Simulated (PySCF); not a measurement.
Isotope clusters of molecular radical cations, worked from isotope masses and abundances (centroid m/z, relative intensity):

1. 169.9706 (100.0), 170.9708 (14.1), 171.9671 (16.7), 172.9673 (1.8), 173.9638 (1.1)
2. 90.0839 (100.0), 91.0874 (5.5)
3. 93.0985 (24.4), 94.0949 (100.0), 95.0983 (6.6)
4. 136.0011 (100.0), 137.0009 (21.5), 137.9982 (15.2), 138.9979 (2.3), 139.9953 (0.8)

Lines and terms under 0.3 % are left out. Candidates, as SMILES:
A. `C[SiH2][SiH2][SiH2][SiH3]`
B. `CSCS[SiH2]O[SiH3]`
C. `CC(C)(C)CF`
D. `C(=CCB(C)C)=C`

Question: Match clusters and compounds, and give each formula.

Answer: 
1 = B, C2H10OS2Si2, monoisotopic mass of the neutral 169.9712 u; relative to that species, one 29Si gives 10.2 % at +1, one 13C gives 2.2 % at +1, one 33S gives 1.6 % at +1, one 34S gives 9.0 % at +2 and one 30Si gives 6.7 % at +2.
2 = C, C5H11F, monoisotopic mass of the neutral 90.0845 u; relative to that species, one 13C gives 5.4 % at +1.
3 = D, C6H11B, monoisotopic mass of the neutral 94.0954 u; relative to that species, one 10B gives 24.8 % at -1 and one 13C gives 6.5 % at +1.
4 = A, CH12Si4, monoisotopic mass of the neutral 136.0016 u; relative to that species, one 29Si gives 20.3 % at +1, one 13C gives 1.1 % at +1 and one 30Si gives 13.4 % at +2.

Question: What is the mean mass of the whole cluster 3, and how does it compare with the molar mass?

Answer: 93.962 u over all lines, faint ones too (the ion lacks one electron, 0.0005 u); standard atomic weights give 93.964 g/mol for C6H11B.

Question: Give the exact less the nominal mass of each, in mDa.

Answer: CH12Si4 +1.6, C2H10OS2Si2 -28.8, C5H11F +84.5, C6H11B +95.4 (neutral, monoisotopic).

Abundances used (%; other tables differ somewhat): 12C 98.93, 13C 1.07; 32S 94.93, 33S 0.76, 34S 4.29, 36S 0.02; 28Si 92.2297, 29Si 4.6832, 30Si 3.0872; 16O 99.757, 17O 0.038, 18O 0.205; 1H 99.9885, 2H 0.0115; 10B 19.9, 11B 80.1.

Masses and patterns are calculated from tabulated isotope masses and abundances.

Run times: 4 timed runs behind this (inputs of 17 to 18 atoms) needed 32 s to 8.7 min of wall time each, on one thread of various Arm Neoverse and Intel Xeon processors (where recorded). Some hosts were shared with other jobs, which can slow a run.
